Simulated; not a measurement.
A set of 12 reactions (atomization), with CCSD(T)/CBS values in kJ/mol:

| reaction | ΔE |
| --- | --- |
| `CB(C)O[SiH3]` → B• + 2 C• + 9 H• + O• + Si• | 5345.4 |
| `[BH2][GeH2][CH2][SiH3]` → B• + C• + Ge• + 9 H• + Si• | 4087.4 |
| `[F][Ge]([F])([Cl])[Cl]` → 2 Cl• + 2 F• + Ge• | 1670.2 |
| `[O+]#[Ge-]` → Ge• + O• | 683.5 |
| `[F][SnH][Cl]`• → Cl• + F• + H• + Sn• | 1011.2 |
| `C[SiH](I)CF` → 2 C• + F• + 6 H• + I• + Si• | 3867.9 |
| `C[Si](C)(F)[GaH2]` → 2 C• + F• + Ga• + 8 H• + Si• | 4526.5 |
| `[SH][Al]([SH])[SH]` → Al• + 3 H• + 3 S• | 2122.6 |
| `CC1C=CCC1` → 6 C• + 10 H• | 6756.3 |
| `NC1=C(O)B1F` → B• + 2 C• + F• + 3 H• + N• + O• | 3873.8 |
| `[SiH3][SiH2][SiH2][SiH2][SiH2][SiH3]` → 14 H• + 6 Si• | 5812.7 |
| `BOC(=C)[SiH3]` → B• + 2 C• + 7 H• + O• + Si• | 4506.0 |

Program: an electronic-structure code. Geometries: PBE0-D4/def2-TZVP. ΔE: electronic, gas phase. CCSD(T)/CBS adds triple-zeta CCSD(T) − MP2 to the extrapolated MP2 energy (def2 sets, frozen cores). This one scheme is used for every species, atoms too. DFT in def2-TZVPP. B3LYP here is the variant with VWN-RPA as its local correlation; programs differ in this. Open shells (•) are unrestricted, without spin–orbit coupling. Spin–orbit coupling would lower the free atoms: a little for Al, B, C, Cl, F, O, S, Si; clearly for Ga, Ge; strongly for I, Sn. def2 core potentials past Kr. Bonds to Ga, Ge, I, Sn are less sure, by a few kJ/mol each and by 10 to 20 or more in all where they break to atoms, as the def2 sets lack core-valence functions. Scalar relativity is left out up to krypton. One conformer a species, not always the lowest.

Question: Give the mean, mean absolute and largest difference (level minus CCSD(T)/CBS, kJ/mol) for: r2SCAN-D4, PBE0-D4, B3LYP-D4, ωB97X-V, ωB97M-V, r2SCAN, HF/def2-TZVPP, MP2/def2-TZVPP, SCS-MP2/def2-TZVPP, CCSD/def2-TZVPP, CCSD(T)/def2-TZVPP, MP2/def2-QZVPP, MP2/CBS(def2), CCSD/CBS(def2). (Best estimate.)

Answer: The calculation gave: 
| level | mean | mean absolute | largest |
| --- | --- | --- | --- |
| r2SCAN-D4 | 12.4 | 16.3 | 56.7 |
| PBE0-D4 | -6.2 | 35.2 | 82.2 |
| B3LYP-D4 | -10.9 | 23.0 | -55.3 |
| ωB97X-V | 14.5 | 18.0 | 63.5 |
| ωB97M-V | 2.9 | 19.1 | 46.8 |
| r2SCAN | 6.2 | 15.2 | 52.8 |
| HF/def2-TZVPP | -955.5 | 955.5 | -1650.4 |
| MP2/def2-TZVPP | -46.1 | 65.4 | -242.0 |
| SCS-MP2/def2-TZVPP | -60.1 | 60.1 | -155.7 |
| CCSD/def2-TZVPP | -145.6 | 145.6 | -230.3 |
| CCSD(T)/def2-TZVPP | -93.2 | 93.2 | -147.9 |
| MP2/def2-QZVPP | 9.2 | 44.0 | -154.3 |
| MP2/CBS(def2) | 47.1 | 65.6 | 158.4 |
| CCSD/CBS(def2) | -52.5 | 52.5 | -90.4 |

The largest T1 diagnostic in the set is 0.025, for `[O+]#[Ge-]` (customary mark 0.02).

CCSD(T)/CBS is a level of theory with its own doubt, and the functionals carry their triple-zeta basis error, so these figures describe this set and don't rank the functionals.

Wall-clock times of runs on species here (2 to 20 atoms): PBE0-D4/def2-TZVPP single point (12 runs), 0.6 to 6 s each on 2 to 4 threads, plus one NVIDIA H100 GPU for 3 of the runs; B97M-V/def2-TZVPP single point (8 runs), 1.4 to 18 s each on 2 to 4 threads, plus one NVIDIA H100 GPU for 3 of the runs; MP2/def2-QZVPP single point (11 runs), 2.8 to 50 s each on 2 to 4 threads, plus one NVIDIA H100 GPU for 4 of the runs; PBE0-D4/def2-TZVP vibrational analysis (7 runs), 9.5 s to 5.7 min each on 2 to 4 threads, plus one NVIDIA H100 GPU for 2 of the runs. They ran on various AMD EPYC, Arm Neoverse and Intel Xeon processors (where recorded). Some hosts and some GPUs were shared with other jobs. The program was a development build.
